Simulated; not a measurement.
Reactions of ClFHInSe (`[F][In]([Cl])[SeH]`).

Gas-phase electronic energies from the program, PBE0-D4/def2-TZVP geometries. CBS: MP2 limit from def2 TZ/QZ plus the TZ coupled-cluster correction, frozen cores. This one scheme is used for every species. DFT in def2-TZVPP. Elements past krypton have def2 core potentials. For In, Se, Sn outer-core shells are correlated without core-valence functions, which leaves a few kJ/mol of doubt a bond. Scalar relativity is left out up to krypton. Each species was taken in one conformer, which may not be the lowest.

```tsv
reaction	PBE-D4 (kJ/mol)	HF/CBS(def2) (kJ/mol)	B2PLYP (kJ/mol)	CCSD(T)/CBS(def2) (kJ/mol)
`[F][In]([Cl])[SeH]` + H₂Se → `[SeH][SeH]` + `[F][InH][Cl]`	93	104	102	108
`[F][In]([Cl])[SeH]` + `C1[SiH2]S1` → `[SeH][SiH]1CS1` + `[F][InH][Cl]`	30	46	39	37
`[F][In]([Cl])[SeH]` + `B1O[SiH2]1` → `[SeH][SiH]1BO1` + `[F][InH][Cl]`	26	42	35	34
`[F][In]([Cl])[SeH]` + `C1[SiH2][SiH2]1` → `[SeH][SiH]1C[SiH2]1` + `[F][InH][Cl]`	33	48	41	39
`[F][In]([Cl])[SeH]` + `C[O][SnH3]` → `C[O][SnH2][SeH]` + `[F][InH][Cl]`	12	20	17	13
`[F][In]([Cl])[SeH]` + `C[BH][AlH2]` → `[CH3][In]([Cl])[SeH]` + `F[BH][AlH2]`	-67	-68	-73	-72
`[F][In]([Cl])[SeH]` + CH₃OH → `C[O][In]([F])[Cl]` + H₂Se	99	105	97	98
`[F][In]([Cl])[SeH]` + `OC1CC1` → `OC1([SeH])CC1` + `[F][InH][Cl]`	129	154	139	138
```

Largest T1 diagnostic: 0.017, for `B1O[SiH2]1`.

Wall-clock times of runs on species here (3 to 11 atoms): PBE-D4/def2-TZVPP single point (19 runs), 0.8 to 5.5 s each; PBE0-D4/def2-TZVP vibrational analysis (16 runs), 4.5 s to 7.6 min each. They ran on 2 to 4 threads of various AMD EPYC, Arm Neoverse and Intel Xeon processors (where recorded). Some hosts were shared with other jobs. The program was a development build.
